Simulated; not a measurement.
Trial structure: [CH2F]+, start shape: pyramidal, angles summing to 284°.

```xyz
4

C      0.0265     0.0459     0.4416
H      0.8982     0.0459    -0.1031
H     -0.4094     0.8008    -0.1031
F     -0.5153    -0.8925    -0.2354
```
Charge +1, spin multiplicity 1.

**Question.** Where does a relaxation with frozen-core CCSD(T)/def2-TZVP, restricted take it?

**Answer.** After 8 energy evaluations the energy has fallen by 93.2 kcal/mol and the intended bonds are there, in a shape that is trigonal planar. The end point (C2v): minimum.

Final distances C1–H2 1.096 Å, C1–H3 1.096 Å, C1–F4 1.233 Å; angles at C1 117, 117, 126°.

Bonds are judged by distance (1.2 times the sum of covalent radii, 1.32 for bridging hydrogen, 1.5 where pieces are held stiffly; atoms across a flat four-ring of two O, N, S or halogen bridges, and doubly bridged s-block atoms, are not joined).
